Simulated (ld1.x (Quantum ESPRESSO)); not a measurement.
# Building the TM potential for F (Z = 9) (LDA (PZ), scalar-relativistic).

ld1.x (Quantum ESPRESSO) 7.5 was run on this input:

```
&input
   title='F', zed=9., rel=1, dft='PZ', iswitch=3,
   config='[He] 2s2 2p5 3d-2',
   nld=3, rlderiv=1.60, eminld=-50.0, emaxld=5.0, deld=0.1
 /
 &inputp
   pseudotype=2, tm=.true., lloc=-2, rcloc=0.65,
   nlcc=.false.,
   file_pseudopw='F.UPF', file_wfcaegen='ae.wfc', file_wfcncgen='nc.wfc', file_beta='beta', file_chi='chi'
 /
3
1S  1  0   2.00   0.00  0.30  0.30  0.0
2P  2  1   5.00   0.00  1.35  1.35  0.0
3D  3  2  -2.00   0.30  1.45  1.45  0.0
 &test
   configts(1)='1s2 2s2 2p5'
 /
```

Command:

```bash
ld1.x < F.in > F.out
```

Output (shortened: banner, matrices, multipoles, cross overlaps and the repeated all-electron block are left out):

```
[... start of the log left out ...]
       (This warning will only be printed once per wavefunction)

     Message from routine run_pseudo:
     Warning: convergence not achieved
     Computing logarithmic derivative in   1.60247
     Computing the partial wave expansion
     R is outside the sphere for l=    0 j= 0.00
     R is outside the sphere for l=    1 j= 0.00
     R is outside the sphere for l=    2 j= 0.00

     ---------------------- Testing the pseudopotential ----------------------

     F
     scalar relativistic calculation

     atomic number is  9.00   valence charge is  9.00
     dft =PZ   lsd =0 sic =0 latt =0  beta=0.20 tr2=1.0E-14
     mesh =1105 r(mesh) =  99.76081 xmin = -7.00 dx = 0.01250

     n l     nl             e AE (Ry)        e PS (Ry)    De AE-PS (Ry)
     1 0     1S   1( 2.00)      -48.43303      -62.35512       13.92209  !
     2 0     2S   1( 2.00)       -2.17900       -0.25494       -1.92405  !
     2 1     2P   1( 5.00)       -0.83014       -0.07471       -0.75543  !

     eps = 2.2E+02  iter =201

     Etot =    -198.373517 Ry,     -99.186759 Ha,   -2699.009202 eV
     Etotps =  -143.145058 Ry,     -71.572529 Ha,   -1947.587729 eV

     Ekin =      95.469166 Ry,      47.734583 Ha,    1298.924175 eV
     Encl =     -65.343032 Ry,     -32.671516 Ha,    -889.037248 eV
     Ehrt =      20.508941 Ry,      10.254470 Ha,     279.038355 eV
     Ecxc =      -9.148269 Ry,      -4.574134 Ha,    -124.468539 eV
     Epseu=    -184.631863 Ry,     -92.315932 Ha,   -2512.044472 eV

     ---------------------- End of pseudopotential test ----------------------
```

The run took about 1.6 s on one core of a shared server CPU.
